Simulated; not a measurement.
ClLi, charge -1, doublet, at a GFN2-xTB geometry (such geometries of metal compounds can be far from the true shape) (a state made from the parent by changing its charge; the spin is typed, not shown lowest) (a gas-phase anion, which may not be bound at this level).

Input for the program:
Input:
```yaml
crystal:
  periodic: [false, false, false]
  atoms:
    - {symbol: Li, position_ang: [-0.00000000, -0.00000000, -2.03637724]}
    - {symbol: Cl, position_ang: [0.00000000, 0.00000000, 0.35936069]}
basis:
  gaussian:
    orbitals: aug-cc-pVDZ
hamiltonian:
  xc: revpbe
total_charge: -1
magnetization: {spin_polarized: true, initial_magnetization: 1}
accuracy: high
```

Task: What does this run give for the number of basis functions, <S^2>, total energy?

Result: 
The number of basis functions comes out as 50 and the <S^2> is 0.750. The total energy is -467.7378 Eh.

A gas-phase anion may not be bound at this level; its values then depend on the basis.
